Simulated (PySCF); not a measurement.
F₃Fe (SMILES [F][Fe]([F])[F]), sextet, geometry from GFN2-xTB (which makes it strongly pyramidal, whereas the free molecule is planar and has no dipole moment; the values below belong to the pyramidal shape).

Here is a job for PySCF.
```python
from pyscf import gto, scf, dft

mol = gto.Mole()
mol.atom = '''
    Fe    0.084720   -0.138893   -0.361811
    F    -1.483611   -0.754423    0.361071
    F    -0.085927    1.682882   -0.247294
    F     1.324791   -0.527211    0.931454
'''
mol.basis = '6-31g*'
mol.charge = 0
mol.spin = 5
mol.verbose = 4
mol.build()

mf = dft.UKS(mol)
mf.xc = 'b3lyp'
mf.kernel()
```

Question: Predict the Mulliken (on the basis functions themselves) charges in atom order from PySCF with B3LYP/6-31G*.

Answer: Fe1 1.36, F2 -0.45, F3 -0.45, F4 -0.45

Question: What is the computed nuclear repulsion energy (B3LYP/6-31G*)?

Answer: 247.3583 Eh

Question: Estimate the dipole moment that B3LYP/6-31G* returns for this input.

Answer: 5.06 D

Question: Estimate the number of basis functions that B3LYP/6-31G* returns for this input.

Answer: 76

Question: Give the <S^2> at the level B3LYP/6-31G*.

Answer: 8.756

These values belong to the state on which the SCF converged, which isn't shown to be the lowest.

Question: Roughly what does it cost on one core?

Answer: around 14 core-seconds (rough).
